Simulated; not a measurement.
Reactions of CH5NS (`NCS`).

Computed with an electronic-structure code on PBE0-D4/def2-TZVP structures; ΔE is electronic, products minus reactants. CCSD(T)/CBS is the MP2 limit (def2-TZVPP, def2-QZVPP) plus CCSD(T) − MP2 in def2-TZVPP, frozen cores. This one scheme is used for every species, atoms too. DFT in def2-TZVPP. No spin–orbit coupling; open shells (•) take unrestricted orbitals. Spin–orbit coupling would lower the free atoms: a little for C, S. One conformer a species, not always the lowest.

```tsv
reaction	CCSD(T)/CBS(def2) (kJ/mol)
`NCS` → `[CH2]` (triplet) + `NS`	?
`NCS` + `BS` → `BSCS` + NH₃	-34
`NCS` + `C#CNC` → `C#CN(C)CN` + H₂S	?
`NCS` → C• + 5 H• + N• + S•	2678
`NCS` + `CCS` → `CCSCN` + H₂S	-18
`NCS` + `N[SiH3]` → `[SiH3]NCS` + NH₃	-9
`NCS` → `[CH2]N`• + `[SH]`•	296
```

Problem. Fill in the missing values. (Best estimate.)

Solution. The calculation gave: `NCS` → `[CH2]` (triplet) + `NS`: +449.9 kJ/mol; `NCS` + `C#CNC` → `C#CN(C)CN` + H₂S: -19.1 kJ/mol.

Largest T1 diagnostic: 0.016, for `[CH2]N`•.

Wall-clock times of runs on species here: MP2/def2-QZVPP single point (8 runs), 9.5 to 37 s each. They ran on 2 to 4 threads of various Arm Neoverse and Intel Xeon processors (where recorded). Some shared hosts; development build.
